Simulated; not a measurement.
Basis-set extrapolation for C₂H₆MgS₂, SMILES `C[S][Mg][S]C` (PBE0-D4/def2-TZVP geometry, frozen core). Multiplicity 1, RHF reference. For Mg the program correlates outer-core shells too, which these sets cover unevenly, so the extrapolated numbers aren't a true limit.

```tsv
	def2-TZVPP	def2-QZVPP
HF	-1074.029386	-1074.064506
MP2 correlation	-0.899834	-0.995838
CCSD(T) correlation	-0.998398	not run
```

Energies in hartree. Use E(X) = E(∞) + A·exp(−7.88·√X) for Hartree–Fock and E(X) = E(∞) + B·X^(−2.97) for correlation, with X = 3 and 4, and add CCSD(T) minus MP2 of the smaller set to the MP2 limit.

**Question.** What is the CCSD(T) energy at the basis-set limit?

**Answer.** HF limit: -1074.064506 + (-0.035120) × 0.13774 = -1074.06934. MP2 limit: -0.995838 + (-0.096004) × 0.74074 = -1.06695. Higher-order term: -0.998398 − (-0.899834) = -0.09856. Total: -1075.23485 hartree, 129.9 kcal/mol below CCSD(T)/def2-TZVPP.

Wall-clock times of runs on this molecule (11 atoms): PBE0-D4/def2-TZVPP single point, 2.8 s; PBE0-D4/def2-TZVP vibrational analysis, 94 s. They ran on 4 threads of Intel Xeon 6975P-C. The hosts were shared with other jobs. The program was a development build.
